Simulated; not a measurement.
`CO[SiH2][SiH2]O` + `C[S][Zn][SH]` → `C[S][Zn][S]C` + `O[SiH2][SiH2]O`  (substitution at a C–O bond)

Program: an electronic-structure code. Geometries: PBE0-D4/def2-TZVP. ΔE: electronic, gas phase. CCSD(T)/CBS adds triple-zeta CCSD(T) − MP2 to the extrapolated MP2 energy (def2 sets, frozen cores). Functionals use def2-TZVPP. B3LYP here is the variant with VWN-RPA as its local correlation; programs differ in this. Scalar relativity is left out up to krypton. One conformer a species, not always the lowest.

| level | ΔE (kcal/mol) |
| --- | --- |
| B3LYP-D4 | -6.2 |
| B3LYP | -5.7 |
| MP2/def2-QZVPP | -8.5 |
| CCSD/CBS(def2) | -6.8 |

Task: What does CCSD(T)/CBS give? (An estimate is asked.)

Result: the program gave: -7.4 kcal/mol. The listed levels differ from it by 1.2, 1.7, -1.1, 0.6 kcal/mol.

Largest T1 diagnostic among the species: 0.014.

In def2-TZVPP, CCSD(T) changes the Hartree–Fock value by −3.2 kcal/mol (the triples alone add −0.6 kcal/mol) and MP2 by −4.9 kcal/mol.

Wall times of runs on species here: PBE0-D4/def2-TZVP vibrational analysis (3 runs), 87 s to 3 min each. They ran on 2 to 4 threads of AMD EPYC 7R13 (where recorded), plus one NVIDIA H100 GPU for one of the runs. Some shared hosts and GPUs; development build.
